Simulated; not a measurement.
Reactions of `[NH2][AlH][SeH]`.

Gas-phase electronic energies from the program, PBE0-D4/def2-TZVP geometries. CCSD(T)/CBS adds triple-zeta CCSD(T) − MP2 to the extrapolated MP2 energy (def2 sets, frozen cores). This one scheme is used for every species, atoms too. Functionals use def2-TZVPP. B3LYP here is the variant with VWN-RPA as its local correlation; programs differ in this. Open shells (•) are unrestricted, without spin–orbit coupling. Spin–orbit coupling would lower the free atoms: a little for Al; clearly for Se. Bonds to Se are less sure, by a few kJ/mol each and by 10 to 20 or more in all where they break to atoms, as the def2 sets lack core-valence functions. Scalar relativity is left out up to krypton. One conformer a species, not always the lowest.

```
                                                                     reaction  HF/CBS(def2) (kJ/mol)  B2PLYP (kJ/mol)  B3LYP-D4 (kJ/mol)  ωB97X-V (kJ/mol)
`[NH2][AlH][SeH]` + `O[SiH2]CC[SiH3]` → `[SiH3]CC[SeH]` + `[NH2][AlH][SiH2]O`                    176              169                167               169
               `[NH2][AlH][SeH]` + dimethylamine → `C[N](C)[AlH][NH2]` + H₂Se                     48               38                 34                38
                      `[NH2][AlH][SeH]` + `[AlH3]` → `[AlH2][AlH][SeH]` + NH₃                     94               90                 86                85
                                    `[NH2][AlH][SeH]` → Al• + 4 H• + N• + Se•                   1462             2071               2097              2110
                 `[NH2][AlH][SeH]` + `C=COC` → `CO/C=C\[SeH]` + `[NH2][AlH2]`                    179              170                166               169
               `[NH2][AlH][SeH]` + `OC1CC1` → `OC1([SeH])CC1` + `[NH2][AlH2]`                    172              156                151               153
 `[NH2][AlH][SeH]` + `CC([SiH3])C=N` → `C[CH]([SiH3])[AlH][NH2]` + `N=C[SeH]`                    148              127                122               129
                                `[NH2][AlH][SeH]` + H₂ → `[NH2][AlH2]` + H₂Se                     85               98                 99                97
```

**Question.** Give the CCSD(T)/CBS values in the same order. (Best estimate.)

**Answer.** The calculation gave: 172, 40, 83, 2113, 175, 156, 132, 106 kJ/mol.

Largest T1 diagnostic: 0.018, for Al•.

Wall-clock times of runs on species here (2 to 15 atoms): PBE0-D4/def2-TZVPP single point (19 runs), 0.05 to 4.1 s each on 2 to 4 threads, plus one NVIDIA H100 GPU for one of the runs; wB97X-V/def2-TZVPP single point (19 runs), 0.15 to 11 s each on 2 to 4 threads, plus one NVIDIA H100 GPU for one of the runs; PBE0-D4/def2-TZVP relaxation (19 runs), 0.15 s to 2 min each on 2 to 4 threads, plus one NVIDIA H100 GPU for one of the runs; PBE0-D4/def2-TZVP vibrational analysis (14 runs), 0.15 s to 2.3 min each on 2 to 4 threads, plus one NVIDIA H100 GPU for one of the runs. They ran on various AMD EPYC, Arm Neoverse and Intel Xeon processors (where recorded). Some hosts and some GPUs were shared with other jobs. The program was a development build.
